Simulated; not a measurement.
Reaction (formal exchange of groups at the Al–B bond): `OC[BH][AlH2]` + `CCCCl` → `C[CH]([AlH2])CCl` + `BCO`

Isolated molecules relaxed with PBE0-D4/def2-TZVP; ΔE leaves out vibrations. CCSD(T)/CBS is the MP2 limit (def2-TZVPP, def2-QZVPP) plus CCSD(T) − MP2 in def2-TZVPP, frozen cores. DFT in def2-TZVPP. One conformer a species, not always the lowest. Close contacts that the SMILES don't draw, and that count in the energies: O···B 1.68 Å in `BCO`.

```tsv
level	ΔE (kJ/mol)
ωB97M-V	-19.3
B2PLYP	-12.0
PBE	-11.1
r2SCAN	-15.4
SCS-MP2/def2-TZVPP	-20.4
CCSD/def2-TZVPP	-8.7
MP2/CBS(def2)	-26.3
CCSD/CBS(def2)	-5.9
```

Question: What does CCSD(T)/CBS give? (Estimate.)

Answer: the program gave: -13.4 kJ/mol. The listed levels differ from it by -5.9, 1.4, 2.3, -2.0, -7.0, 4.7, -12.9, 7.5 kJ/mol.

Largest T1 diagnostic among the species: 0.012.

The D4 term adds −6.0 kJ/mol with B3LYP and −3.2 kJ/mol with PBE0; it sums over pairs of atoms, weighted by their polarisabilities, and B3LYP, whose exchange is more repulsive, gets the larger term. From PBE to PBE0 (25 % exact exchange), in def2-TZVPP and without D4, ΔE moves by +4.2 kJ/mol.

B3LYP here is the variant with VWN-RPA as its local correlation; programs differ in this.

CCSD(T)/CBS has its own doubt, a few kJ/mol and more with outer-core shells, so smaller differences from it don't rank the levels.

Wall times of runs on species here (8 to 13 atoms): PBE0-D4/def2-TZVPP single point (4 runs), 1.6 to 4.2 s each; wB97M-V/def2-TZVPP single point (4 runs), 6.5 to 17 s each; PBE0-D4/def2-TZVP relaxation (4 runs), 16 s to 1.7 min each; CCSD(T)/def2-TZVPP single point (4 runs), 20 s to 7.6 min each. They ran on 2 to 4 threads of Arm Neoverse V1 or Arm Neoverse V2. The hosts were shared, so the times are rough. The program was a development build.
